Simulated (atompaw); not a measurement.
**How hard is this Am PAW (atompaw) potential?**

- Element: americium (Am)
- Generator: atompaw 4.2.0.5
- Type: PAW
- Functional: PBE
- Relativity: scalar-relativistic
- Frozen core: [Xe] 4f14 5d10
- Valence charge: 17
- Reference configuration: 5f7 6s2 6p6 6d0 7s1.5 7p0.5
- Partial waves: 6s (bound): rc 2.15 bohr; 7s (bound): rc 2.80 bohr; 6p (bound): rc 3.00 bohr; 7p (bound): rc 2.80 bohr; 6d (bound, empty): rc 3.00 bohr; 6d channel at 1.65 Ry: rc 3.00 bohr; 5f (bound): rc 1.80 bohr; 5f channel at 0.95 Ry: rc 3.00 bohr
- Local potential: vpsmatchnc scheme with l = 4 at 1 Ry, radius 2.95 bohr
- Core correction: smooth core density matched at 1.50 bohr
- Augmentation charge: sinc compensation charge, radius 2.60 bohr; PAW radius 3.00 bohr; waves and projectors: modrrkj vanderbiltortho

The pseudo-atom Hamiltonian at the reference potential is diagonalised in spherical Bessel functions j_l(qr) that vanish at 20 bohr, with q² up to the cutoff. All-electron valence levels (Ry): 6s -3.7978, 7s -0.3233, 6p -1.7423, 7p -0.0976, 6d -0.1311, 5f -0.2464.

Problem. How do the lowest levels (Ry) of each channel move with the cutoff, and are there ghosts?

Solution.

```
cutoff (Ry)     s #1     s #2     p #1     p #2     p #3    p #4     d #1     f #1    f #2  Σ f·Δε (mRy)
          8  -3.7917  -0.3230  -1.7415  -0.0966   0.0313  0.1697  -0.1305   0.0736  0.1848        2257.7
         12  -3.7969  -0.3233  -1.7419  -0.0975   0.0309  0.1689  -0.1310   0.0736  0.1836        2243.6
         21  -3.7977  -0.3233  -1.7423  -1.2437  -0.0975  0.0309  -0.1311  -0.0328  0.0745        1495.7
         30  -3.7977  -0.3233  -1.7423  -1.4912  -0.0975  0.0309  -0.1311  -0.2323  0.0741          98.9
         45  -3.7978  -0.3233  -1.7423  -1.5174  -0.0975  0.0309  -0.1311  -0.2447  0.0741          11.6
         55  -3.7978  -0.3233  -1.7423  -1.5191  -0.0975  0.0309  -0.1311  -0.2458  0.0741           4.3
         80  -3.7978  -0.3233  -1.7423  -1.5192  -0.0975  0.0309  -0.1311  -0.2462  0.0741           0.8
        100  -3.7978  -0.3233  -1.7423  -1.5192  -0.0975  0.0309  -0.1311  -0.2463  0.0741           0.2
        400  -3.7978  -0.3233  -1.7423  -1.5192  -0.0975  0.0309  -0.1311  -0.2464  0.0741           0.0
```

Result: ghost state, extra bound levels that the all-electron valence spectrum of the same l lacks: p at -20.7 eV (a true bound ghost makes a file unfit for plane-wave use); 10 mRy is reached at 50 Ry and 1 mRy at 80 Ry.

Timing: the atompaw run behind this took 17 s on one thread (processor not recorded).
